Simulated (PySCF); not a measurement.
# Ions at one geometry of [Ra(H2CO)]2+

PySCF 2.14.0, RKS PBE0, Ra CRENBL with ECP78, O def2-SVP, C def2-SVP, H def2-SVP; non-relativistic Hamiltonian with scalar-relativistic core potentials where named; density fitting; no spin-orbit coupling; singlets restricted, open shells unrestricted. The geometry is relaxed for charge +2, singlet, vacuum:

```xyz
5

Ra    0.0000    0.0000   -0.2144
O     0.0000    0.0000    2.3820
C     0.0000    0.0000    3.6065
H     0.9517    0.0000    4.1753
H    -0.9517    0.0000    4.1753
```

Energies count from the relaxed state; an electron taken off or put on is at rest in vacuum. Charges and spins are Mulliken's.

| state | energy (eV) | spin squared | charge on Ra1 (e) | spin on Ra1 (e) | dipole about the centre of mass (D) |
| --- | --- | --- | --- | --- | --- |
| charge +2, singlet, vacuum | 0.00 | 0.00 | 1.83 | 0.00 | 2.76 |
| charge +3, doublet, vacuum | 19.92 | 0.76 | 1.95 | 0.00 | 15.54 |

**Question.** What does the state charge +1, doublet, vacuum give?

**Answer.** energy (eV) -8.83, spin squared 0.75, charge on Ra1 (e) 0.87, spin on Ra1 (e) 1.00, dipole about the centre of mass (D) 4.22.

With an electron taken off (doublet) the charges change, summed by element, by Ra +0.12 e, O +0.40 e, C +0.13 e, H +0.36 e. The vertical ionisation energy is 19.92 eV, against −ε(HOMO) = 17.06 eV of the relaxed state. The level lies 2.9 eV too high, as is usual for semilocal functionals and global hybrids, which keep a self-interaction error.

With an electron put on (doublet) the charges change, summed by element, by Ra -0.97 e, O +0.05 e, C -0.02 e, H -0.06 e. The vertical electron affinity is 8.83 eV, against −ε(LUMO) = 10.35 eV of the relaxed state.

Open shells may have lower solutions than those found.

Time and hardware: 4 timed runs behind this (inputs of 5 atoms) took 2 to 12 s of wall time each, on 2 threads of Intel Xeon Platinum 8488C (Sapphire Rapids). The hosts were shared with other jobs.
